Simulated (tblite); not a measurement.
Species: C₅H₈FO (doublet state).
Atom-mapped SMILES: `[CH3:1][C@@H:2]([O:3])/[CH:4]=[CH:5]\[CH2:6][F:7]` (hydrogens: H8, H9, H10 on C1; H11 on C2; H12 on C4; H13 on C5; H14, H15 on C6)

Cartesian coordinates in Å at the GFN2-xTB level; atoms count from 1:
```
atom  x, y, z in Å
C1    -1.909    0.678   -0.310
C2    -0.855   -0.419   -0.565
O3    -0.044   -0.187   -1.592
C4    -0.137   -0.707    0.753
C5     1.132   -0.392    0.963
C6     2.026    0.127   -0.101
F7     2.726    1.229    0.309
H8    -2.592    0.387    0.483
H9    -2.470    0.853   -1.224
H10   -1.408    1.602   -0.032
H11   -1.395   -1.375   -0.773
H12   -0.762   -1.110    1.535
H13    1.562   -0.459    1.955
H14    2.757   -0.612   -0.447
H15    1.364    0.392   -0.976
```

Method: GFN2-xTB as coded in tblite; computed harmonic values from a numerical Hessian at the method's own geometry, unscaled. The method is semi-empirical: single wavenumbers can be off by several per cent or more. One conformer, not necessarily the lowest. Open shells enter through the occupations alone, without spin polarisation, and single modes of such species can be off by tens of per cent.

Harmonic wavenumbers (cm⁻¹): 49.5, 132.5, 171.7, 203.5, 257.7, 354.8, 420.7, 449.0, 535.5, 664.2, 726.1, 827.1, 885.1, 943.5, 948.1, 985.1, 1024.0, 1046.9, 1062.8, 1097.7, 1106.9, 1171.5, 1206.6, 1244.5, 1253.2, 1308.7, 1375.3, 1385.4, 1471.5, 1486.0, 1663.5, 2464.2, 2631.9, 2921.0, 3035.0, 3040.7, 3042.7, 3051.1, 3090.8.

A = 4717, B = 1576, C = 1454 MHz; mass 103.056 u (most abundant isotopes); point group C1, symmetry number 1; spin multiplicity 2.

Question: What is the zero-point energy?

Answer: Half the sum of the wavenumbers: 25368 cm⁻¹ = 72.53 kcal/mol.

Question: Entropy at 400 K, 1 bar (ideal gas, RRHO, classical rotation)?

Answer: Translation 41.29, rotation 28.66, vibration 26.83, spin (R ln 2) 1.38: S = 98.2 cal/(mol K).

Question: And Cp and H(400 K) − H(0)?

Answer: Cp = 37.90 cal/(mol K), of which vibrations give 29.95 (their classical limit is 39 R = 77.5); H(400 K) − H(0) = 8.96 kcal/mol without the zero-point energy, 5.78 from vibrations.

Question: How do the functions run with temperature in this model?

Answer: 
```json
{"T (K)": "100", "S (cal/(mol K))": "65.4", "Cp (cal/(mol K))": "15.0", "H − H(0) (kcal/mol)": "1.11", "G − H(0) (kcal/mol)": "-5.44", "ln q(vib)": "1.01"}
{"T (K)": "200", "S (cal/(mol K))": "78.0", "Cp (cal/(mol K))": "22.1", "H − H(0) (kcal/mol)": "2.96", "G − H(0) (kcal/mol)": "-12.64", "ln q(vib)": "2.69"}
{"T (K)": "300", "S (cal/(mol K))": "88.4", "Cp (cal/(mol K))": "30.0", "H − H(0) (kcal/mol)": "5.56", "G − H(0) (kcal/mol)": "-20.97", "ln q(vib)": "4.44"}
{"T (K)": "500", "S (cal/(mol K))": "107.4", "Cp (cal/(mol K))": "44.8", "H − H(0) (kcal/mol)": "13.10", "G − H(0) (kcal/mol)": "-40.59", "ln q(vib)": "8.06"}
{"T (K)": "800", "S (cal/(mol K))": "131.8", "Cp (cal/(mol K))": "59.0", "H − H(0) (kcal/mol)": "28.86", "G − H(0) (kcal/mol)": "-76.59", "ln q(vib)": "13.51"}
{"T (K)": "1000", "S (cal/(mol K))": "145.7", "Cp (cal/(mol K))": "65.0", "H − H(0) (kcal/mol)": "41.29", "G − H(0) (kcal/mol)": "-104.36", "ln q(vib)": "16.96"}
```

q(vib) and H(0) count from the zero-point level.

Question: What must be added to the electronic energy to get the Gibbs energy at 400 K and 1 bar?

Answer: ZPE + [H(400 K) − H(0)] − T·S = 72.53 + 8.96 − 39.27 = 42.22 kcal/mol.

Hindered rotation and anharmonicity are outside this model. Other conformers, if any are populated, would add a mixing term that is left out. The structure is chiral; the term R ln 2 for an equal mix with its mirror image is left out.

On one thread of an Arm Neoverse V2, no GPU, shared host with 96 logical CPUs at a one-minute load of 33, this took 0.28 s. The figure is for the frequency step alone.
